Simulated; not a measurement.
Reactions of BrH5N2OSi, SMILES `N[Si](N)(O)Br`.

Isolated molecules relaxed with PBE0-D4/def2-TZVP; ΔE leaves out vibrations. CCSD(T)/CBS adds triple-zeta CCSD(T) − MP2 to the extrapolated MP2 energy (def2 sets, frozen cores). This one scheme is used for every species, atoms too. DFT in def2-TZVPP. Open shells (•) are unrestricted, without spin–orbit coupling. Spin–orbit coupling would lower the free atoms: a little for O, Si; clearly for Br. For Br outer-core shells are correlated without core-valence functions, so the limit isn't a true one: a few kJ/mol of doubt a bond, and 10 to 20 or more in all where bonds break to atoms. Scalar relativity is left out up to krypton. One conformer a species, not always the lowest.

| reaction | B2PLYP (kcal/mol) | r2SCAN-D4 (kcal/mol) | CCSD(T)/CBS(def2) (kcal/mol) |
| --- | --- | --- | --- |
| `N[Si](N)(O)Br` + H–F → `N[Si](N)(O)F` + HBr | -14.6 | -13.3 | -12.2 |
| `N[Si](N)(O)Br` + `C=C` → `C=C[Si](N)(N)Br` + H₂O | 27.2 | 26.5 | 24.8 |
| `N[Si](N)(O)Br` + H₂ → `N[SiH](O)Br` + NH₃ | 12.4 | 14.5 | 13.4 |
| `N[Si](N)(O)Br` + H₂ → `N[SiH](N)O` + HBr | 20.8 | 23.9 | 22.6 |
| `N[Si](N)(O)Br` + HCl → `N[Si](N)(Cl)Br` + H₂O | 3.2 | 2.4 | 1.8 |
| `N[Si](N)(O)Br` + SiH₄ → `N[Si](N)(O)[SiH3]` + HBr | 30.0 | 29.5 | 29.7 |
| `N[Si](N)(O)Br` + HCl → `N[Si](O)(Cl)Br` + NH₃ | -5.8 | -6.4 | -6.1 |
| `N[Si](N)(O)Br` → `N[Si]Br` + `NO` | 126.5 | 131.1 | 130.5 |
| `N[Si](N)(O)Br` + CH₄ → `C[Si](N)(O)Br` + NH₃ | 17.2 | 16.7 | 16.4 |
| `N[Si](N)(O)Br` → Br• + 5 H• + 2 N• + O• + Si• | 858.4 | 866.9 | 874.3 |

Largest T1 diagnostic: 0.012, for Si•.

Wall-clock times of runs on species here (2 to 13 atoms): PBE0-D4/def2-TZVPP single point (20 runs), 0.05 to 7 s each on 2 to 4 threads, plus one NVIDIA H100 GPU for 2 of the runs; PBE0-D4/def2-TZVP vibrational analysis (17 runs), 0.15 s to 3 min each on 2 to 4 threads, plus one NVIDIA H100 GPU for one of the runs. They ran on various AMD EPYC, Arm Neoverse and Intel Xeon processors (where recorded). Some hosts and some GPUs were shared, and the program was a development build.
